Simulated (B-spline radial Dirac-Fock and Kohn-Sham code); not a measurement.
# Magnetic form factor of the 5f shell of Bk⁴⁺

System: berkelium as Bk⁴⁺, configuration [Rn] 5f7.

Model: configuration-average Dirac-Fock orbitals. Program: a radial finite-basis atomic code. ⟨j_K⟩ is the integral of the 5f radial density with the spherical Bessel function j_K(4πsr), s = sin θ/λ.

Hund's rules give S = 7/2, L = 0, J = 7/2 for 5f7, so g = 2.000, and the dipole approximation is F = ⟨j0⟩ + C₂⟨j2⟩ with C₂ = (2 − g)/g = 0.000.

```
s (Å⁻¹)     ⟨j0⟩     ⟨j2⟩    ⟨j4⟩    ⟨j6⟩  F (dipole)
      0   1.0000   0.0000  0.0000  0.0000      1.0000
   0.05   0.9738   0.0104  0.0000  0.0000      0.9738
   0.06   0.9626   0.0148  0.0001  0.0000      0.9626
   0.08   0.9345   0.0258  0.0003  0.0000      0.9345
    0.1   0.8997   0.0391  0.0007  0.0000      0.8997
   0.12   0.8591   0.0544  0.0014  0.0000      0.8591
   0.15   0.7895   0.0796  0.0033  0.0001      0.7895
   0.19   0.6857   0.1149  0.0076  0.0004      0.6857
   0.24   0.5497   0.1561  0.0162  0.0012      0.5497
    0.3   0.3941   0.1941  0.0310  0.0035      0.3941
   0.37   0.2409   0.2170  0.0520  0.0085      0.2409
   0.46   0.1012   0.2142  0.0789  0.0186      0.1012
   0.58   0.0046   0.1737  0.1038  0.0358      0.0046
   0.73  -0.0244   0.1055  0.1110  0.0556     -0.0244
   0.91  -0.0071   0.0407  0.0929  0.0683     -0.0071
   1.14   0.0196   0.0017  0.0555  0.0654      0.0196
   1.42   0.0272  -0.0038  0.0194  0.0462      0.0272
```

Radial moments of the shell: ⟨r²⟩ = 1.441, ⟨r⁴⟩ = 3.828, ⟨r⁶⟩ = 17.39 in powers of bohr.

Values without a named source are computed, but for edge energies of neutral atoms, which are taken from tables.
